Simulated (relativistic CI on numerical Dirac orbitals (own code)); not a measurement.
Computed by Dirac-Coulomb-Breit CI, separate exchange-only KLI orbitals for each configuration, a model potential for QED, unscaled Slater integrals (own radial code, finite nucleus).

Configuration list (outside the closed core [Ne]): 3s2.3p6.3d8, 3s2.3p5.3d9, 3s2.3p4.3d10, 3s.3p6.3d9, 3p6.3d10, 3s.3p5.3d10, 3s2.3p6.3d7.4s, 3s2.3p6.3d7.4p, 3s2.3p4.3d9.4s, 3s2.3p6.3d7.4d, 3s2.3p4.3d9.4p, 3s2.3p5.3d8.4s, 3s2.3p6.3d7.4f, 3s2.3p4.3d9.4d, 3s2.3p5.3d8.4p, 3s.3p5.3d9.4s, 3s2.3p6.3d6.4s2, 3s.3p5.3d9.4p, 3s2.3p5.3d8.4d, 3s2.3p6.3d6.4s.4p, 3s.3p6.3d8.4s, 3s.3p5.3d9.4d, 3s2.3p5.3d8.4f, 3s2.3p6.3d7.5s, 3p6.3d9.4s, 3s2.3p6.3d6.4p2, 3s2.3p6.3d6.4s.4d, 3s2.3p6.3d7.5p, 3s.3p6.3d8.4p, 3s2.3p5.3d7.4s2, 3p6.3d9.4p, 3s2.3p6.3d6.4p.4d, 3s2.3p6.3d7.5d, 3s2.3p6.3d7.5f, 3s2.3p5.3d7.4s.4p, 3s2.3p6.3d7.5g. Levels of other configurations are missing.

At this charge energies of transitions that change n are usually good to better than 1 %, and those within a shell (Δn = 0) to a few per cent.

Outline of the computed level scheme of Ra LXIII. Lowest level of each configuration: 3s2.3p6.3d8 3F_4 at 0.00 eV; 3s2.3p5.3d9 3F°_4 at 612.88 eV; 3s2.3p4.3d10 3P_2 at 1264.96 eV; 3s.3p6.3d9 3D_3 at 1689.08 eV; 3s.3p5.3d10 3P°_2 at 2305.17 eV; 3s2.3p6.3d7.4s 5F_5 at 2546.32 eV; 3s2.3p6.3d7.4p 3F°_4 at 2675.56 eV.

Some strong electric-dipole decays among the lowest 45 levels: 3s2.3p4.3d10 1D_2 → 3s2.3p5.3d9 3F°_3 (1.9e+13 s⁻¹); 3s2.3p5.3d9 3D°_1 → 3s2.3p6.3d8 3F_2 (1.8e+13 s⁻¹); 3s.3p5.3d10 1P°_1 → 3s2.3p4.3d10 3P_2 (1.7e+13 s⁻¹); 3s2.3p5.3d9 3F°_3 → 3s2.3p6.3d8 1G_4 (1.5e+13 s⁻¹); 3s.3p6.3d9 3D_3 → 3s2.3p5.3d9 3F°_4 (1.3e+13 s⁻¹); 3s.3p5.3d10 3P°_2 → 3s2.3p4.3d10 3P_2 (1.0e+13 s⁻¹); 3s.3p6.3d9 3D_2 → 3s2.3p5.3d9 3F°_3 (9.9e+12 s⁻¹); 3s2.3p5.3d9 3F°_2 → 3s2.3p6.3d8 3F_2 (9.8e+12 s⁻¹).

LS names give the leading component of a level, which can be under half, so a name can repeat, a term be missing and a line seem to break the LS rules.

The calculation behind this took 13 s of wall time on one thread (processor not recorded).
